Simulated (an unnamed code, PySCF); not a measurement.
Gas-phase reaction R1 + R2 → P1, each structure at its B3LYP-D3(BJ)/def2-TZVP stationary point, reached from a drawn start (curvature not checked).
R1: SiCl4 (SMILES Cl[Si](Cl)(Cl)Cl), charge 0, multiplicity 1.
P1, Cl4H3NSi (SMILES Cl[Si](Cl)(Cl)Cl.N) (charge 0, multiplicity 1):
| atom | x (Å) | y (Å) | z (Å) |
|---|---|---|---|
| Si | -0.0001 | -0.0001 | -1.5843 |
| N | -0.0002 | 0.0000 | 1.7635 |
| H | 0.4125 | 0.8497 | 2.1311 |
| H | -0.9414 | -0.0676 | 2.1334 |
| H | 0.5298 | -0.7815 | 2.1322 |
| Cl | -0.0001 | -0.0003 | -3.6293 |
| Cl | 1.9364 | 0.1465 | -0.9820 |
| Cl | -1.0955 | 1.6035 | -0.9822 |
| Cl | -0.8416 | -1.7503 | -0.9823 |
R2: NH3 (SMILES N), charge 0, multiplicity 1.

```csv
level,reaction energy (kcal/mol),"minus MP2/CBS(aug-cc-pV(T+d)Z, aug-cc-pV(Q+d)Z) + ΔCCSD(T)/aug-cc-pV(D+d)Z"
PBE/def2-TZVPPD,-0.63,1.78
BLYP-D3(BJ)/def2-TZVPPD,-2.37,0.05
revPBE/def2-TZVPPD,1.63,4.04
r2SCAN-D3(BJ)/def2-TZVPPD,-2.55,-0.13
r2SCAN-D4/def2-TZVPPD,-2.47,-0.05
B3LYP/def2-TZVPPD,0.43,2.84
PBE0-D3(BJ)/def2-TZVPPD,-2.55,-0.14
PBE0-D4/def2-TZVPPD,-2.65,-0.23
wB97X-V/def2-TZVPPD,-2.54,-0.13
B2PLYP/def2-TZVPPD,-0.92,1.50
B2PLYP-D3(BJ)/def2-TZVPPD,-2.44,-0.03
MP2/aug-cc-pV(Q+d)Z,-2.65,-0.24
CCSD/aug-cc-pV(D+d)Z,-3.15,-0.74
"MP2/CBS(aug-cc-pV(T+d)Z, aug-cc-pV(Q+d)Z) + ΔCCSD(T)/aug-cc-pV(D+d)Z",-2.41,0.00
```

 The comparison column counts from a level with limits of its own.

P less R. No zero-point or thermal terms. One arrangement of each flexible species, with no search for the lowest. No counterpoise correction.

Frozen-core correlation throughout. CBS(a, b) extrapolates the correlation energy as X⁻³ and adds the Hartree–Fock energy of set b.

The values were computed with the unnamed code with Gaussian orbitals; PySCF for the D3/D4 terms. No computed number here is a measurement.
